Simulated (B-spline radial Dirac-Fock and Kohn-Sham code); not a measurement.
## Binding energies of Lr²³⁺

System: Lr²³⁺, configuration [Xe] 4f14 5d10 5f1 6s1; nuclear rms radius 5.9465 fm (A = 266).

Model: multi-electron Dirac-Fock with separately optimised hole states, Breit and Lamb-shift corrections added in first order. Program: a B-spline atomic structure program. The model has no electron correlation. Energies are counted from the vacuum level. Subshells whose hole state is unreliable or did not converge are left out.

All terms are in eV, carry their sign (relaxation lowers the binding energy) and add up to the binding energy; ⟨r⟩ is the mean radius of the orbital in the initial state.

```
  subshell  −ε (Koopmans)  relaxation    Breit      QED  binding energy  ⟨r⟩ (bohr)
    K (1s)       154757.2     -106.14  -718.78  -385.79        153546.5       0.011
   L1 (2s)        30906.6      -58.84   -95.38   -69.01         30683.4       0.047
L2 (2p1/2)        29927.1      -65.63  -158.36    -9.81         29693.3       0.037
L3 (2p3/2)        23091.9      -56.68   -75.93    -9.90         22949.4       0.049
   M1 (3s)         8593.5      -29.63   -20.01   -16.07               ?       0.123
M2 (3p1/2)         8142.2      -31.45   -33.34    -2.77          8074.6       0.115
M3 (3p3/2)         6507.1      -26.71   -15.04    -2.81          6462.5       0.136
M4 (3d3/2)         5815.0      -30.80   -14.12     1.01          5771.1       0.117
M5 (3d5/2)         5510.7      -29.33    -9.45     0.30          5472.2       0.123
   N1 (4s)         2786.7      -10.66    -5.10    -4.46          2766.4       0.265
N2 (4p1/2)         2574.2      -10.75    -8.53    -0.66          2554.3       0.262
N3 (4p3/2)         2116.9       -8.55    -3.36    -0.71          2104.2       0.300
N4 (4d3/2)         1785.5       -9.06    -2.78     0.31          1774.0       0.292
N5 (4d5/2)         1705.2       -8.46    -1.60     0.13          1695.2       0.303
N6 (4f5/2)         1268.7       -9.71    -0.50     0.33          1258.8       0.285
N7 (4f7/2)         1246.2       -9.38     0.04     0.24          1237.1       0.290
O2 (5p1/2)          983.0       -2.09    -2.32    -0.16           978.5       0.539
O3 (5p3/2)          853.3       -1.51    -0.86    -0.18           850.8       0.606
O4 (5d3/2)          708.1       -1.40    -0.62     0.10           706.2       0.636
O5 (5d5/2)          687.1       -1.25    -0.32     0.05           685.6       0.656
 O6,7 (5f)          522.0       -0.90     0.05     0.07           521.2       0.727
   P1 (6s)          529.5       -0.33    -0.52    -0.46           528.2       0.951
```

Problem. Which binding energy belongs in the row of M1 (3s)?

Solution. 8527.8 eV, the sum of the terms in that row (to rounding).

For the deepest level, K (1s), the Breit terms make up -0.468 % of the binding energy, QED -0.251 % and orbital relaxation -0.069 %.

Spin-orbit splittings: 2p 6743.9 eV, 3p 1612.1 eV, 3d 298.9 eV, 4p 450.0 eV, 4d 78.72 eV, 4f 21.71 eV, 5p 127.7 eV, 5d 20.61 eV.

Going to the tabulated ground configuration of the next ion removes an electron from P1 (6s), computed at 528.2 eV. NIST lists 540 ± 30 eV as the ionisation energy of this species (theoretical), +11.83 eV from the computed value, within the stated uncertainty.
